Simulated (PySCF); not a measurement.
**How methods differ on the excitation energy of Po+**

Po+ [Xe] 4f14 5d10 6s2 6p3 (4S) → Po+ [Xe] 4f14 5d10 6s1 6p3 6d1 (6D), as a difference of total energies. Calculation: PySCF 2.14, in aug-cc-pVTZ-PP with ECP60MDF; a scalar-relativistic core potential. Correlated levels: valence: 5s2 5p6 5d10 frozen. The calculations carry no spin-orbit coupling.

| method | excitation energy (eV) |
| --- | --- |
| UHF | 17.958 |
| LDA | 20.805 |
| PBE | 20.283 |
| PBE0 | 19.988 |
| r2SCAN | 20.004 |
| PW91 | 20.332 |
| BP86 | 20.383 |
| PBEsol | 20.356 |
| BHandHLYP | 20.125 |
| MP2 (valence) | 18.818 |
| SCS-MP2 (valence) | 19.114 |

How much does correlation contribute at MP2 (valence)?

18.818 − (17.958) = 0.860 eV, measured against UHF.

Spin-orbit coupling is strong in these open shells (close to jj coupling). The scalar numbers leave it out and a first-order estimate fails, so it can dominate the gap to the real levels.

The upper state lies above the first ionisation limit.

The promoted electron is Rydberg-like, and one or two diffuse shells describe it only roughly, which tends to raise the upper state.
